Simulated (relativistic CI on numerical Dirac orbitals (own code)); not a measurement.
# Electric-dipole transitions in Th69+

Calculated at this level of theory: Dirac-Coulomb-Breit CI, KLI orbitals optimised for each configuration, a model potential for QED, unscaled Slater integrals (own radial code, finite nucleus).

Configuration list (outside the closed core [Ne]): 3s2 3p6 3d3, 3s2 3p5 3d4, 3s 3p6 3d4, 3s2 3p6 3d2 4s, 3s2 3p6 3d2 4p, 3s2 3p6 3d2 4d, 3s2 3p5 3d3 4s, 3s2 3p6 3d2 4f, 3s2 3p5 3d3 4p, 3s 3p6 3d3 4s, 3s2 3p6 3d 4s 4p, 3p6 3d4 4p, 3s2 3p6 3d2 5s, 3s 3p6 3d3 4p, 3s2 3p6 3d2 5p, 3s2 3p6 3d 4p 4d, 3s2 3p6 3d2 5d, 3s2 3p6 3d2 5f, 3s2 3p6 3d2 5g, 3s2 3p6 3d2 6s, 3s 3p6 3d2 4s 4p, 3p6 3d5, 3p5 3d6, 3p5 3d5 4s, 3s2 3p6 3d 4s2, 3s2 3p6 4s2 4p, 3s2 3p6 4s2 4d, 3p6 3d4 4s, 3p5 3d4 4s2, 3s2 3p6 3d 4s 4d, 3s2 3p6 4s 4p 4d, 3s2 3p6 4s 4d2, 3s2 3p5 3d 4s2 4d, 3s2 3p6 3d 4p2, 3s2 3p6 4s 4p2, 3s2 3p6 4p3, 3s2 3p6 4p2 4d, 3s2 3p5 3d 4s 4p2, 3s2 3p6 3d 4d2, 3s2 3p6 4p 4d2, 3s2 3p6 4d3, 3s2 3p5 3d 4s 4d2, 3s 3p6 3d2 4s2, 3s 3p6 3d 4s2 4p, 3s 3p6 3d 4s2 4d. Double excitations out of closed p, d and f shells are left out; levels of such configurations are missing from the list, as are those of other unlisted configurations, and high levels can miss mixing partners. These lack a partner that the ground configuration has and come out too high: 3s2 3p5 3d3 4p.

```tsv
λ vac (Å)	Lower	Upper	A (s⁻¹)	log gf	S velocity/length
3.4576	3s2 3p6 3d3 2D_3/2 [1]	3s2 3p5 3d3 4s 2F°_5/2 [300]	7.41e+13	-0.10	0.98
3.4645	3s2 3p6 3d3 4F_5/2 [2]	3s2 3p5 3d3 4s 4G°_7/2 [339]	5.80e+13	-0.08	0.98
3.4664	3s2 3p6 3d3 2H_9/2 [4]	3s2 3p5 3d3 4s 2H°_11/2 [352]	6.37e+13	0.14	0.98
9.3366	3s2 3p6 3d3 2G_7/2 [5]	3s2 3p5 3d4 2D°_5/2 [145]	1.38e+13	0.03	0.85
9.3892	3s2 3p6 3d3 2H_9/2 [4]	3s2 3p5 3d4 2F°_7/2 [144]	2.16e+13	0.36	0.85
9.4575	3s2 3p6 3d3 2H_11/2 [12]	3s2 3p5 3d4 2G°_9/2 [166]	1.84e+13	0.39	0.85
9.5342	3s2 3p6 3d3 2D_3/2 [1]	3s2 3p5 3d4 4D°_1/2 [137]	2.90e+13	-0.10	0.85
9.5408	3s2 3p6 3d3 2H_11/2 [12]	3s2 3p5 3d4 2H°_11/2 [162]	2.04e+13	0.52	0.86
9.5890	3s2 3p6 3d3 2D_5/2 [7]	3s2 3p5 3d4 2D°_5/2 [145]	1.50e+13	0.09	0.85
9.5964	3s2 3p6 3d3 2G_9/2 [20]	3s2 3p5 3d4 2H°_11/2 [195]	1.51e+13	0.40	0.86
9.7290	3s2 3p6 3d3 2H_9/2 [4]	3s2 3p5 3d4 2H°_9/2 [140]	1.12e+13	0.20	0.85
19.812	3s2 3p6 3d3 2H_11/2 [12]	3s2 3p5 3d4 2G°_9/2 [121]	3.50e+12	0.31	0.72
19.815	3s2 3p6 3d3 4F_5/2 [2]	3s2 3p5 3d4 2D°_5/2 [72]	2.22e+12	-0.11	0.74
19.909	3s2 3p6 3d3 2D_3/2 [1]	3s2 3p5 3d4 2D°_3/2 [35]	3.60e+12	-0.07	0.73
20.035	3s2 3p6 3d3 2H_9/2 [4]	3s2 3p5 3d4 2H°_9/2 [76]	3.31e+12	0.30	0.74
20.081	3s2 3p6 3d3 2D_5/2 [7]	3s2 3p5 3d4 2D°_5/2 [83]	3.33e+12	0.08	0.74
20.114	3s2 3p6 3d3 2G_7/2 [5]	3s2 3p5 3d4 2G°_7/2 [75]	2.87e+12	0.14	0.73
20.210	3s2 3p6 3d3 2D_3/2 [1]	3s2 3p5 3d4 2F°_5/2 [34]	3.14e+12	0.06	0.74
20.369	3s2 3p6 3d3 4F_9/2 [9]	3s2 3p5 3d4 2H°_9/2 [109]	2.62e+12	0.21	0.73
20.512	3s2 3p6 3d3 2H_11/2 [12]	3s2 3p5 3d4 2H°_11/2 [113]	2.58e+12	0.29	0.73
```

Terms are leading LS components. Brackets give the number of a level in order of energy, since labels repeat. The list gives strong lines, with weight on those to low levels, among the lowest 400 of 4747 levels, so that lines to higher ones, which can be the strongest, are missing. Levels whose partners in the same complex of configurations lie outside the list can be far off, and so can their lines. Rates are taken at the computed energies, electric ones in the length gauge. A velocity-to-length ratio far from 1 marks an uncertain rate.

At this charge energies of transitions that change n are usually good to better than 1 %, and those within a shell (Δn = 0) to a few per cent.

LS names give the leading component of a level, which can be under half, so a name can repeat, a term be missing and a line seem to break the LS rules.

Timing: the calculation behind this took 6.3 s of wall time on one thread of AMD EPYC 7R43 (Zen 3). The host was shared, so the time is rough.
